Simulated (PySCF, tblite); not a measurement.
Isomers of C5H7FNP. Method: GFN2-xTB as coded in tblite; computed harmonic values from a numerical Hessian at the method's own geometry, unscaled. This tight-binding method is rough: wavenumbers can miss measured ones by several per cent, in bad cases by 10 to 20. One conformer each.

Electronic energies: PBE0/pcSseg-1 single points on the GFN2-xTB geometries (PySCF, gas phase).

```csv
SMILES,"electronic energy, lowest = 0 (kcal/mol)"
CCn1cpcc1F,0.0
CCn1cpc(F)c1,4.9
Cc1cn(C)c(F)p1,2.0
C#C/P=C(\F)N(C)C,60.0
```

Task: How do GFN2-xTB zero-point energies change the relative energies?

Result: 
```
          SMILES  ZPE (kcal/mol)  of it from modes above 1550 cm⁻¹  electronic (kcal/mol)  with ZPE, lowest = 0 (kcal/mol)  lowest mode (cm⁻¹)  rings
      CCn1cpcc1F            70.8                              30.6                    0.0                              0.0                  39      1
  Cc1cn(C)c(F)p1            70.1                              32.5                    2.0                              1.3                  44      1
    CCn1cpc(F)c1            70.8                              30.5                    4.9                              5.0                  48      1
C#C/P=C(\F)N(C)C            67.6                              33.5                   60.0                             56.8                  71      0
```

The zero-point energies span 3.2 kcal/mol, from `C#C/P=C(\F)N(C)C` to `CCn1cpc(F)c1`. The order is unchanged.

Task: And how do the electronic energies of GFN2-xTB itself compare?

Result: `CCn1cpcc1F` 0.0; `Cc1cn(C)c(F)p1` 0.8; `CCn1cpc(F)c1` 2.3; `C#C/P=C(\F)N(C)C` 62.1 kcal/mol, lowest = 0. Against the energies above, taken from the same isomer `CCn1cpcc1F`, the largest difference is 2.6 kcal/mol.

Task: What do entropy and thermal enthalpy add at 298.15 K and 1 bar (rigid rotor, harmonic oscillator, one conformer each)?

Result: 
| SMILES | point group | symmetry number | S (cal/(mol K)) | H − H(0) (kcal/mol) | ZPE + H − H(0) − TS (kcal/mol) |
| --- | --- | --- | --- | --- | --- |
| CCn1cpcc1F | C1 | 1 | 89.5 | 5.65 | 49.7 |
| CCn1cpc(F)c1 | C1 | 1 | 89.3 | 5.65 | 49.8 |
| C#C/P=C(\F)N(C)C | C1 | 1 | 99.7 | 7.09 | 45.0 |

Not tabulated: `Cc1cn(C)c(F)p1` (point group not settled).

Wall times with 15 atoms in the input, where recorded: PBE0/pcSseg-1 NMR shielding in PySCF (4 runs), 25 s to 1.7 min each. They ran on one thread of Arm Neoverse V1 (where recorded). The times give a sense of scale. Some hosts were shared, so the times are rough.
